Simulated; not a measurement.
# Worked example: the step energy

An elementary step of CH₅ClOSi, singlet (CH₅ClOSi ([CH3][SiH]([OH])[Cl]) → CH₃ClSi ([CH2][SiH][Cl]) + H₂O (still joined by a long Si–O bond); Si–O, C–H broken or loosened, O–H formed or tightened). “Start” and “end” are the PBE0-D4/def2-TZVP structures reached by relaxing down either side of its saddle point, with the molecules still in contact.

Program: an electronic-structure code. Basis: def2-TZVPP and def2-QZVPP. Cores are frozen in the correlated methods.

Energies in eV:

| quantity | end | start |
| --- | --- | --- |
| Hartree–Fock, triple zeta (X = 3) | -23514.42249 | -23518.11285 |
| Hartree–Fock, quadruple zeta (X = 4) | -23515.17130 | -23518.86904 |
| MP2 correlation, X = 3 | -20.25072 | -19.87083 |
| MP2 correlation, X = 4 | -21.91966 | -21.52715 |
| CCSD(T) correlation, X = 3 | -22.19375 | -21.80094 |

(1) Work out the step energy at the basis limit: extrapolate Hartree–Fock as E(X) = E∞ + A exp(−7.88 √X) and the MP2 correlation as E(X) = E∞ + B X^−2.97 (the exponents that Neese and Valeev fitted for def2-TZVPP and QZVPP), then add CCSD(T) − MP2 in triple zeta.

T1 diagnostic: at most 0.013.

## Answers

(1) Each step is linear, so take the differences first (end − start): Hartree–Fock 3.69036 (X = 3) and 3.69774 (X = 4); MP2 correlation -0.37989 and -0.39251; CCSD(T) correlation -0.39281.
Two points give E∞ = E(4) + w [E(4) − E(3)], with w = 1/(exp(7.88 (2 − √3)) − 1) = 0.1377 for Hartree–Fock and w = 1/((4/3)^2.97 − 1) = 0.7407 for the correlation.
Hartree–Fock: 3.69774 + 0.1377 × 0.00738 = 3.6988 eV.
MP2 correlation: -0.39251 + 0.7407 × (-0.01262) = -0.4019 eV.
CCSD(T) − MP2: -0.39281 − (-0.37989) = -0.0129 eV.
Sum: 3.6988 + (-0.4019) + (-0.0129) = 3.2840 eV, or 75.73 kcal/mol. Plain CCSD(T) in triple zeta gives 3.2976 eV, so the larger basis shifts the result by -0.0136 eV.

Labels in which every atom is bracketed show which atoms are joined, not bond orders.

For scale, one of the runs: CCSD(T)/def2-TZVPP, 216 basis functions, launched by `dft run in.yaml --threads 4 --pin off --events-out ev --progress --plain --max-ram 9574MiB`. Hardware: 4 CPU threads of an Arm Neoverse V2, shared host. Wall time 59 s; peak host memory 3.1 GiB.
